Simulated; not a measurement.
Reactions of F₂H₆N₂Si₂, SMILES `N[SiH](F)[SiH](N)F`.

Isolated molecules relaxed with PBE0-D4/def2-TZVP; ΔE leaves out vibrations. CCSD(T)/CBS is the MP2 limit (def2-TZVPP, def2-QZVPP) plus CCSD(T) − MP2 in def2-TZVPP, frozen cores. This one scheme is used for every species. One conformer a species, not always the lowest.

Problem. Order these by ΔE at CCSD(T)/CBS, lowest first. (Best estimate.)
A. `N[Si@H](F)[Si@@H](N)F` + `N[SiH](O)O` → `N[Si@H](F)O[Si@@H](N)O` + `N[SiH2]F`
B. `N[Si@H](F)[Si@@H](N)F` + H–F → `N[SiH](F)F` + `N[SiH2]F`
C. `N[Si@H](F)[Si@@H](N)F` → `N[SiH](F)F` + `N[SiH]`
D. `N[Si@H](F)[Si@@H](N)F` + `N[SiH](N)Cl` → `N[Si@H](F)N[Si@@H](N)Cl` + `N[SiH2]F`
E. `N[Si@H](F)[Si@@H](N)F` + CH₄ → `C[Si@H](N)[Si@@H](N)F` + H–F
F. `N[Si@H](F)[Si@@H](N)F` → `N[SiH](N)F` + `F[SiH]`
G. `N[Si@H](F)[Si@@H](N)F` → `N[SiH2]F` + `N[Si]F`
H. `N[Si@H](F)[Si@@H](N)F` + CH₃SH → `CS[SiH](N)F` + `N[SiH2]F`

Solution. B (-42.1 kcal/mol), A (-38.2 kcal/mol), D (-23.7 kcal/mol), H (-21.0 kcal/mol), G (+27.2 kcal/mol), C (+32.0 kcal/mol), E (+36.6 kcal/mol), F (+43.3 kcal/mol).

Largest T1 diagnostic: 0.015, for `N[SiH]`.

Wall-clock times of runs on species here: PBE0-D4/def2-TZVP relaxation (16 runs), 0.76 to 71 s each. They ran on 2 to 4 threads of various AMD EPYC, Arm Neoverse and Intel Xeon processors (where recorded), plus one NVIDIA H100 GPU for 4 of the runs. Some shared hosts and GPUs; development build.
